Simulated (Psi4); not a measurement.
Here is a job for Psi4.
```
memory 2 GB

molecule mol {
0 2
C     0.003336   -0.168612   -1.162041
C    -0.000512    0.025874    0.178321
N    -0.003815    0.192819    1.328877
H     0.932323   -0.249064   -1.696896
H    -0.922563   -0.244247   -1.702920
}

set {
  basis def2-svpd
  reference uks
}

energy('bhhlyp')
print_variables()
```

### Question
What does this run give for the nuclear repulsion energy, dipole moment, <S^2>, total energy, number of basis functions?

### Answer

```yaml
nuclear_repulsion_energy: 53.5278 Eh
dipole_moment: 3.56 D
"<S^2>": 0.791
total_energy: -131.9189 Eh
number_of_basis_functions: 76
```

These values belong to the state on which the SCF converged, which isn't shown to be the lowest.
